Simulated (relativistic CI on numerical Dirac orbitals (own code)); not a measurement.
Lr⁴⁴⁺: computed level list

Method of calculation: Dirac-Coulomb-Breit CI, orbitals from a KLI potential per configuration, a model potential for QED, unscaled Slater integrals (own radial code, finite nucleus).

Configurations in the expansion (outside the closed core [Ar] 3d10): 4s2.4p6.4d10.4f13, 4s2.4p6.4d9.4f14, 4s2.4p6.4d10.4f12.5s, 4s2.4p6.4d10.4f11.5s2, 4s2.4p6.4d10.4f12.5p, 4s2.4p5.4d10.4f14, 4s2.4p6.4d10.4f11.5s.5p, 4s2.4p6.4d10.4f12.5d, 4s2.4p6.4d9.4f13.5s, 4s2.4p6.4d10.4f11.5p2, 4s2.4p6.4d9.4f12.5s2, 4s.4p6.4d10.4f14, 4s2.4p6.4d8.4f14.5s, 4s2.4p6.4d10.4f12.5f, 4s2.4p6.4d9.4f13.5p, 4s2.4p6.4d10.4f12.6s. Levels of other configurations are missing.

The lowest level is 4s2.4p6.4d10.4f13 2F°_7/2, with 100 % of that term; Hund's rules for 4s2.4p6.4d10.4f13 give 2F° with J = 7/2, in agreement.

| No. | Configuration | Term | J | E (Ry) | % | Next component (%) | Lifetime (s) |
| --- | --- | --- | --- | --- | --- | --- | --- |
| 1 | 4s2.4p6.4d10.4f13 | 2F° | 7/2 | 0.0000 | 100 |  |  |
| 2 | 4s2.4p6.4d10.4f13 | 2F° | 5/2 | 1.7130 | 100 |  | 9.85e-06 |
| 3 | 4s2.4p6.4d10.4f12.5s | 4H | 13/2 | 23.2791 | 94 | 6 2I |  |
| 4 | 4s2.4p6.4d10.4f12.5s | 2H | 11/2 | 23.4201 | 62 | 31 4H |  |
| 5 | 4s2.4p6.4d10.4f12.5s | 4F | 9/2 | 23.4424 | 62 | 34 2G | 1.75e-06 |
| 6 | 4s2.4p6.4d10.4f12.5s | 2F | 7/2 | 23.5324 | 40 | 38 2G | 6.31e-07 |
| 7 | 4s2.4p6.4d10.4f12.5s | 2D | 5/2 | 23.9892 | 52 | 29 4P | 4.92e-06 |
| 8 | 4s2.4p6.4d10.4f12.5s | 2D | 3/2 | 24.0138 | 53 | 22 4F | 3.71e-06 |
| 9 | 4s2.4p6.4d10.4f12.5s | 4P | 1/2 | 24.8320 | 45 | 40 2S |  |
| 10 | 4s2.4p6.4d10.4f12.5s | 4H | 9/2 | 24.9931 | 73 | 21 2H | 6.93e-06 |
| 11 | 4s2.4p6.4d10.4f12.5s | 4H | 11/2 | 24.9939 | 67 | 32 2H | 6.40e-06 |
| 12 | 4s2.4p6.4d10.4f12.5s | 4F | 7/2 | 25.1362 | 63 | 21 2G | 2.08e-06 |
| 13 | 4s2.4p6.4d10.4f12.5s | 2G | 9/2 | 25.1809 | 38 | 31 4F | 2.93e-06 |
| 14 | 4s2.4p6.4d10.4f12.5s | 4F | 5/2 | 25.2309 | 65 | 33 2F | 3.28e-06 |
| 15 | 4s2.4p6.4d10.4f12.5s | 2F | 7/2 | 25.2553 | 56 | 19 4F | 4.85e-07 |
| 16 | 4s2.4p6.4d10.4f12.5s | 4P | 5/2 | 25.6661 | 55 | 32 2F | 2.64e-06 |
| 17 | 4s2.4p6.4d10.4f12.5s | 4F | 3/2 | 25.6965 | 39 | 33 2P |  |
| 18 | 4s2.4p6.4d10.4f12.5s | 2I | 13/2 | 25.7952 | 94 | 6 4H |  |
| 19 | 4s2.4p6.4d10.4f12.5s | 2I | 11/2 | 25.8048 | 93 | 6 2H |  |
| 20 | 4s2.4p6.4d10.4f12.5s | 4P | 3/2 | 25.9694 | 66 | 31 2P |  |
| 21 | 4s2.4p6.4d10.4f12.5s | 2P | 1/2 | 26.0690 | 69 | 30 4P |  |
| 22 | 4s2.4p6.4d10.4f12.5s | 4H | 7/2 | 26.7566 | 67 | 28 2G | 1.61e-06 |
| 23 | 4s2.4p6.4d10.4f12.5s | 2H | 9/2 | 26.8470 | 47 | 25 2G | 2.09e-06 |
| 24 | 4s2.4p6.4d10.4f12.5s | 2D | 3/2 | 27.2498 | 45 | 36 4F | 5.46e-07 |
| 25 | 4s2.4p6.4d10.4f12.5s | 2D | 5/2 | 27.2695 | 44 | 26 2F | 1.21e-07 |
| 26 | 4s2.4p6.4d10.4f12.5s | 2S | 1/2 | 28.3543 | 60 | 25 4P |  |
| 27 | 4s2.4p6.4d10.4f12.5p | 4G° | 11/2 | 30.1647 | 57 | 22 2H° | 1.57e-11 |
| 28 | 4s2.4p6.4d10.4f12.5p | 2I° | 13/2 | 30.2637 | 43 | 27 4I° | 1.51e-11 |
| 29 | 4s2.4p6.4d10.4f12.5p | 2F° | 7/2 | 30.3276 | 32 | 32 4D° | 1.55e-11 |
| 30 | 4s2.4p6.4d10.4f12.5p | 2G° | 9/2 | 30.3964 | 36 | 27 2H° | 1.51e-11 |
| 31 | 4s2.4p6.4d10.4f12.5p | 2D° | 3/2 | 30.8721 | 37 | 30 2P° | 1.54e-11 |
| 32 | 4s2.4p6.4d10.4f12.5p | 2F° | 5/2 | 30.9104 | 46 | 24 2D° | 1.51e-11 |
| 33 | 4s2.4p6.4d10.4f12.5p | 2P° | 1/2 | 31.7633 | 53 | 33 4D° | 1.50e-11 |
| 34 | 4s2.4p6.4d10.4f12.5p | 4I° | 11/2 | 31.8827 | 52 | 20 2I° | 1.51e-11 |
| 35 | 4s2.4p6.4d10.4f12.5p | 4G° | 9/2 | 31.8895 | 33 | 32 4H° | 1.53e-11 |
| 36 | 4s2.4p6.4d10.4f12.5p | 4G° | 7/2 | 32.0296 | 28 | 26 2G° | 1.54e-11 |
| 37 | 4s2.4p6.4d10.4f12.5p | 2H° | 9/2 | 32.0973 | 35 | 27 2G° | 1.48e-11 |
| 38 | 4s2.4p6.4d10.4f12.5p | 4F° | 5/2 | 32.1036 | 40 | 27 4D° | 1.52e-11 |
| 39 | 4s2.4p6.4d10.4f12.5p | 2F° | 7/2 | 32.1846 | 31 | 31 4G° | 1.47e-11 |
| 40 | 4s2.4p6.4d10.4f12.5p | 4P° | 3/2 | 32.5519 | 26 | 21 2D° | 1.53e-11 |
| 41 | 4s2.4p6.4d10.4f12.5p | 2D° | 5/2 | 32.6252 | 27 | 26 4G° | 1.48e-11 |
| 42 | 4s2.4p6.4d10.4f12.5p | 2K° | 13/2 | 32.6763 | 69 | 28 2I° | 1.51e-11 |
| 43 | 4s2.4p6.4d10.4f12.5p | 2H° | 11/2 | 32.7189 | 61 | 34 2I° | 1.50e-11 |
| 44 | 4s2.4p6.4d10.4f12.5p | 4P° | 1/2 | 32.8317 | 52 | 28 4D° | 1.54e-11 |
| 45 | 4s2.4p6.4d10.4f12.5p | 4D° | 3/2 | 32.9719 | 47 | 30 2P° | 1.46e-11 |
| 46 | 4s2.4p6.4d9.4f14 | 2D | 5/2 | 32.9834 | 100 |  | 2.45e-13 |
| 47 | 4s2.4p6.4d10.4f12.5p | 4I° | 9/2 | 33.6554 | 50 | 36 2H° | 1.52e-11 |
| 48 | 4s2.4p6.4d10.4f12.5p | 2G° | 7/2 | 33.8229 | 42 | 27 4H° | 1.44e-11 |
| 49 | 4s2.4p6.4d10.4f12.5p | 2F° | 5/2 | 34.1625 | 44 | 28 4G° | 1.49e-11 |
| 50 | 4s2.4p6.4d10.4f12.5p | 2D° | 3/2 | 34.2542 | 41 | 24 2P° | 1.45e-11 |
| 51 | 4s2.4p6.4d10.4f12.5p | 2P° | 1/2 | 35.3415 | 69 | 22 4D° | 1.45e-11 |
| 52 | 4s2.4p6.4d9.4f14 | 2D | 3/2 | 39.0533 | 100 |  | 1.71e-13 |
| 53 | 4s2.4p6.4d10.4f12.5p | 4I° | 15/2 | 42.2835 | 93 | 7 2K° | 6.98e-13 |
| 54 | 4s2.4p6.4d10.4f12.5p | 2G° | 9/2 | 42.3577 | 62 | 25 4G° | 7.63e-13 |
| 55 | 4s2.4p6.4d10.4f12.5p | 4G° | 11/2 | 42.3831 | 46 | 44 2H° | 7.25e-13 |
| 56 | 4s2.4p6.4d10.4f12.5p | 2G° | 9/2 | 42.5326 | 45 | 40 4F° | 7.14e-13 |
| 57 | 4s2.4p6.4d10.4f12.5p | 4H° | 13/2 | 42.5494 | 66 | 30 2I° | 6.86e-13 |
| 58 | 4s2.4p6.4d10.4f12.5p | 2F° | 7/2 | 42.5577 | 48 | 24 4D° | 7.36e-13 |
| 59 | 4s2.4p6.4d10.4f12.5p | 2D° | 5/2 | 42.5942 | 41 | 40 2F° | 7.36e-13 |
| 60 | 4s2.4p6.4d10.4f12.5p | 4G° | 11/2 | 42.6824 | 48 | 42 2H° | 6.80e-13 |
| 61 | 4s2.4p6.4d10.4f12.5p | 2D° | 5/2 | 42.9816 | 50 | 19 2F° | 7.27e-13 |
| 62 | 4s2.4p6.4d10.4f12.5p | 2P° | 3/2 | 43.0825 | 44 | 26 2D° | 7.33e-13 |
| 63 | 4s2.4p6.4d10.4f12.5p | 2F° | 7/2 | 43.2191 | 51 | 27 4D° | 6.74e-13 |
| 64 | 4s2.4p6.4d10.4f12.5p | 2P° | 1/2 | 43.2689 | 59 | 23 4D° | 6.94e-13 |
| 65 | 4s2.4p6.4d10.4f12.5p | 4G° | 7/2 | 43.9125 | 58 | 28 2G° | 7.59e-13 |
| 66 | 4s2.4p6.4d10.4f12.5p | 4I° | 13/2 | 43.9904 | 69 | 28 2I° | 6.98e-13 |
| 67 | 4s2.4p6.4d10.4f12.5p | 4G° | 9/2 | 44.0375 | 41 | 25 4H° | 7.25e-13 |
| 68 | 4s2.4p6.4d10.4f12.5p | 2P° | 3/2 | 44.0417 | 39 | 20 2D° | 6.84e-13 |
| 69 | 4s2.4p6.4d10.4f12.5p | 4H° | 11/2 | 44.1841 | 44 | 24 2H° | 6.88e-13 |
| 70 | 4s2.4p6.4d10.4f12.5p | 4G° | 5/2 | 44.2069 | 27 | 25 2F° | 7.38e-13 |

Energies count from the lowest computed level; ° marks odd parity; lifetimes are radiative, by E1, M1, E2, M2 decay to levels of this space only; some are left blank where a channel outside the calculation adds to the decay or the decay crosses a small, uncertain gap.

The mean weight of the leading LS term, summed over parents, in these 70 levels is 55 %, and that of the leading jj configuration (from the same eigenvectors) 98 %, so jj coupling describes them better and the LS labels are nominal.

At this charge energies of transitions that change n are usually good to better than 1 %, and those within a shell (Δn = 0) to a few per cent.

LS names give the leading component of a level, which can be under half, so a name can repeat, a term be missing and a line seem to break the LS rules.

Timing: the calculation behind this took 1.5 s on one thread (processor not recorded).
